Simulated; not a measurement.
Program: an electronic-structure code.

Input:

```yaml
crystal:
  periodic: [false, false, false]
  atoms:
    - { symbol: Si, position_ang: [-1.040652, -0.322297, 1.343428] }
    - { symbol: O, position_ang: [0.537672, -0.560903, 0.864517] }
    - { symbol: C, position_ang: [1.032736, -1.792395, 0.415147] }
    - { symbol: H, position_ang: [-1.157256, 1.110975, 1.721337] }
    - { symbol: H, position_ang: [-1.369504, -1.195631, 2.51489] }
    - { symbol: H, position_ang: [-1.993029, -0.651658, 0.235326] }
    - { symbol: H, position_ang: [0.518264, 1.244244, -0.876939] }
    - { symbol: C, position_ang: [0.088321, 1.961012, -1.590326] }
    - { symbol: H, position_ang: [2.103434, -1.680455, 0.186727] }
    - { symbol: H, position_ang: [0.522024, -2.13427, -0.504487] }
    - { symbol: H, position_ang: [0.929141, -2.585457, 1.179414] }
    - { symbol: H, position_ang: [-0.977143, 1.737965, -1.741235] }
    - { symbol: H, position_ang: [0.191989, 2.980871, -1.195135] }
    - { symbol: H, position_ang: [0.614003, 1.887901, -2.552662] }
basis:
  gaussian: { orbitals: def2-SVP }
hamiltonian:
  xc: pbe0
  dispersion: d4
neb:
  order_check: false
  images: 9
  f_tol: 0.05
  max_iterations: 8
  spring: 50.0
  final_atoms:
    - { symbol: Si, position_ang: [-1.25292248, 0.87493008, 0.6890816] }
    - { symbol: O, position_ang: [1.41201466, -0.6002902, -0.03974973] }
    - { symbol: C, position_ang: [1.21825726, -1.98829782, -0.0496788] }
    - { symbol: H, position_ang: [-2.53112148, 1.50292927, 1.16141262] }
    - { symbol: H, position_ang: [-0.25539648, 1.04567494, 1.79217839] }
    - { symbol: H, position_ang: [-1.53180768, -0.58302515, 0.50753699] }
    - { symbol: H, position_ang: [1.90910885, -0.36509179, 0.75012715] }
    - { symbol: C, position_ang: [-0.69123082, 1.69013721, -0.90487569] }
    - { symbol: H, position_ang: [0.7148505, -2.35997388, 0.86417678] }
    - { symbol: H, position_ang: [2.1649606, -2.55024831, -0.17921937] }
    - { symbol: H, position_ang: [0.56811498, -2.22536317, -0.90577518] }
    - { symbol: H, position_ang: [-1.45075832, 1.573077, -1.69305905] }
    - { symbol: H, position_ang: [-0.51863876, 2.76699956, -0.75546165] }
    - { symbol: H, position_ang: [0.24456917, 1.21844425, -1.23669205] }
  initial_path: idpp
  optimiser: quickmin
```

Launched with:

```bash
$ dft run input.yaml --threads 2 --pin off --max-ram 3072MiB --backend cpu --events-out ev --progress --plain --runs-dir out
```

Problem. Does this input run?

Solution. The input was rejected before any iteration.

```
Error: YAML parse error: error: line 45 column 14: unknown variant `quickmin`, expected one of quadratic_models, fire, lbfgs
  --> <input>:45:14
   |
43 |     - { symbol: H, position_ang: [0.24456917, 1.21844425, -1.23669205] }
44 |   initial_path: idpp
45 |   optimiser: quickmin
   |              ^ unknown variant `quickmin`, expected one of quadratic_models, fire, lbfgs
```

Time and hardware: the PBE0-D4/def2-SVP path search behind this (14 atoms in its input) lasted 0.02 s of wall time on 2 threads of Arm Neoverse V1. The host was shared with other jobs. The program was a development build.
